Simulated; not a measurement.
Results of a calculation; reference values are marked as such.
Os+, 75 electrons, occupied as [Xe] 4f14 5d6 6s1 (the NIST ground configuration). Level of theory: scalar-relativistic Kohn-Sham, r2SCAN, spin-polarised, spherical densities, finite nucleus; open shells are filled with parallel spins first (spin-orbit coupling, left out, can overturn this in heavy ions); meta-GGA in the generalised Kohn-Sham scheme; Fermi nuclear charge, rms radius 5.4126 fm (a radial shooting solver on a logarithmic mesh with Libxc functionals).

Radial electron density D(r) = 4 pi r^2 rho(r):

r (bohr)  D(r) (e/bohr)  spin D(r)
0.001409          14.44   0.000876
0.001641          17.96    0.00108
0.00191           22.19    0.00133
0.002224          27.24    0.00161
0.002589          33.17    0.00194
0.003014          40.02    0.00230
0.003508          47.76    0.00269
0.004084          56.31    0.00308
0.004755          65.45    0.00345
0.005535          74.82    0.00375
0.006444          83.93    0.00393
0.007502          92.14    0.00390
0.008734          98.74    0.00360
0.01017           103.1    0.00295
0.01184           104.6    0.00193
0.01378           103.4   0.000576
0.01604           99.97  -0.000933
0.01867           95.80   -0.00224
0.02174           92.92   -0.00276
0.02531           93.58   -0.00165
0.02946           99.37    0.00216
0.0343            110.3    0.00995
0.03993           123.9     0.0231
0.04649           135.8     0.0431
0.05412           141.1     0.0713
0.063             136.9      0.109
0.07335           125.4      0.155
0.08539           113.3      0.204
0.0994            108.6      0.243
0.1157            114.7      0.250
0.1347            125.7      0.206
0.1568            129.6      0.110
0.1826            118.1    0.00522
0.2126            94.93    -0.0324
0.2474            74.19     0.0617
0.2881            67.91      0.271
0.3354            74.74      0.467
0.3904            81.53      0.489
0.4545            77.07      0.300
0.5291            61.50     0.0502
0.616             43.27    -0.0106
0.7171            29.76      0.295
0.8348            22.43      0.943
0.9718            18.53       1.73
1.131             15.20       2.41
1.317             11.57       2.79
1.533             8.102       2.82
1.785             5.367       2.54
2.078             3.467       2.07
2.419             2.191       1.52
2.816             1.311      0.986
3.279            0.7071      0.555
3.817            0.3276      0.262
4.443            0.1252      0.101
5.173           0.03813     0.0304
6.022          0.008944    0.00700
7.011          0.001562    0.00118
8.161         0.0001952   0.000140

D(r) has 4 maxima, at r = 0.0119, 0.0546, 0.152, 0.400 bohr, and minima at 0.0230, 0.0986, 0.283 bohr, inside which lie 1.90, 11.08, 29.96 electrons.

Time and hardware: the run behind this took 0.34 s of wall time on one thread of Arm Neoverse N1. The host was shared with other jobs.
